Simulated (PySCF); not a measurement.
Order these species by their calculated properties.

Species are written as SMILES; each is one conformer at its optimised geometry, gas phase, non-relativistic unless stated. Electronic properties by PySCF.

Dipoles, sizes and rotational constants follow the conformer. The torsions of the flexible species, by atom-mapped SMILES:
- `[CH2:1]=[CH:2][Si@@H:3]([Cl:4])[C@H:5]([CH3:6])[O:7][CH3:8]`: C1–C2–Si3–Cl4 -1°, C2–Si3–C5–C6 69°, Si3–C5–O7–C8 -162°
- `[Cl:1][CH2:2][CH2:3][O:4][SiH:5]1[CH2:6][CH2:7][CH2:8]1`: Cl1–C2–C3–O4 69°, C2–C3–O4–Si5 -63°, C3–O4–Si5–C6 -176°
- `[CH3:1][CH2:2]/[CH:3]=[CH:4]/[CH2:5][O:6][SiH2:7][Cl:8]`: C1–C2–C3–C4 -125°, C3–C4–C5–O6 115°, C4–C5–O6–Si7 155°, C5–O6–Si7–Cl8 180°
- `[CH3:1][O:2][c:3]1[pH:4][c:5]([CH3:6])[c:7]([CH3:8])[c:9]1[F:10]`: C1–O2–C3–P4 15°
- `[CH3:1][CH2:2]/[CH:3]=[C:4](\[F:5])[C:6]([F:7])([F:8])[F:9]`: C1–C2–C3–C4 -120°, C3–C4–C6–F7 -118°
- `[SiH3:1][CH2:2][S:3][Si@@H:4]([Cl:5])[CH:6]1[CH2:7][CH2:8]1`: Si1–C2–S3–Si4 79°, C2–S3–Si4–Cl5 38°, S3–Si4–C6–C7 99°
- `[N:1]#[C:2][CH2:3][C:4]1=[CH:5][C@@H:6]2[CH2:7][C@H:8]12`: C2–C3–C4–C5 -127°
- `[CH2:1]=[CH:2][SiH2:3][C@:4]([CH3:5])([Cl:6])[CH2:7][OH:8]`: C1–C2–Si3–C4 -118°, C2–Si3–C4–C5 56°, Si3–C4–C7–O8 176°, H–O8–C7–C4 -54°
- `[CH3:1][CH2:2][P:3](=[S:4])([CH2:5][CH3:6])[C:7]([F:8])([F:9])[F:10]`: C1–C2–P3–S4 -55°, C2–P3–C5–C6 -179°, C2–P3–C7–F8 180°
- `[CH3:1][CH2:2][Si@H:3]([CH2:4][Cl:5])[CH2:6][CH:7]=[O:8]`: C1–C2–Si3–C4 179°, C2–Si3–C4–Cl5 -61°, C2–Si3–C6–C7 164°, Si3–C6–C7–O8 86°
- `[CH3:1][c:2]1[p:3][c:4]([C:5]([F:6])([F:7])[F:8])[c:9]([CH3:10])[s:11]1`: P3–C4–C5–F6 -121°

The conformers of `C=C[P@]1(=O)CC(C)=C(F)C1` and `N#CC1=C[C@@H]2C[C@@H]2C1` aren't listed.

Question: Rank by HOMO–LUMO gap, lowest first (PBE0/pcSseg-1 at GFN2-xTB geometries).
A. `C=C[Si@@H](Cl)[C@H](C)OC`
B. `ClCCO[SiH]1CCC1`
C. `C=C[P@]1(=O)CC(C)=C(F)C1`
D. `CC/C=C/CO[SiH2]Cl`
E. `N#CC1=C[C@@H]2C[C@@H]2C1`
F. `COc1[pH]c(C)c(C)c1F`

Answer: F (4.96 eV), E (6.01 eV), C (6.40 eV), A (6.99 eV), D (7.54 eV), B (7.99 eV).

Question: Rank by HOMO energy, lowest first (PBE0/pcSseg-1 at GFN2-xTB geometries).
A. `[SiH3]CS[Si@@H](Cl)C1CC1`
B. `N#CC1=C[C@@H]2C[C@@H]2C1`
C. `CC/C=C/CO[SiH2]Cl`
D. `CC/C=C(\F)C(F)(F)F`
E. `C(=CF)(F)F`
F. `C=C[P@]1(=O)CC(C)=C(F)C1`

Answer: D (-8.07 eV), E (-7.66 eV), C (-7.48 eV), B (-7.28 eV), F (-7.15 eV), A (-6.86 eV).

Q: Give the two extremes of that set in hartree.

A: `CC/C=C(\F)C(F)(F)F`: -0.296 Eh; `[SiH3]CS[Si@@H](Cl)C1CC1`: -0.252 Eh.

Question: Rank by smallest rotational constant, lowest first (GFN2-xTB).
A. `ClCCO[SiH]1CCC1`
B. `[SiH3]CS[Si@@H](Cl)C1CC1`
C. `COC1=C(F)C(C)=C(C)P1`
D. `CC/C=C(\F)C(F)(F)F`
E. `N#CCC1=C[C@@H]2C[C@H]12`

Answer: B (0.478 GHz), C (0.621 GHz), A (0.750 GHz), D (0.820 GHz), E (1.198 GHz).

Question: Rank by dipole moment, highest first (PBE0/pcSseg-1 at GFN2-xTB geometries).
A. `C=C[SiH2][C@](C)(Cl)CO`
B. `C=C[Si@@H](Cl)[C@H](C)OC`
C. `CCP(=S)(CC)C(F)(F)F`
D. `CC[Si@H](CCl)CC=O`
E. `Cc1pc(C(F)(F)F)c(C)s1`

Answer: C (4.15 D), E (3.53 D), D (2.92 D), B (2.21 D), A (2.02 D).

Q: Give the two extremes of that set in atomic units.

A: `C=C[SiH2][C@](C)(Cl)CO`: 0.79 au; `CCP(=S)(CC)C(F)(F)F`: 1.63 au.

Cost: 14 timed runs behind this (PBE0/pcSseg-1 NMR shielding; inputs of 6 to 20 atoms) took 4.4 s to 2.2 min of wall time each (median 52 s), on one thread of various Arm Neoverse and Intel Xeon processors (where recorded). Some hosts were shared, so the times are rough.
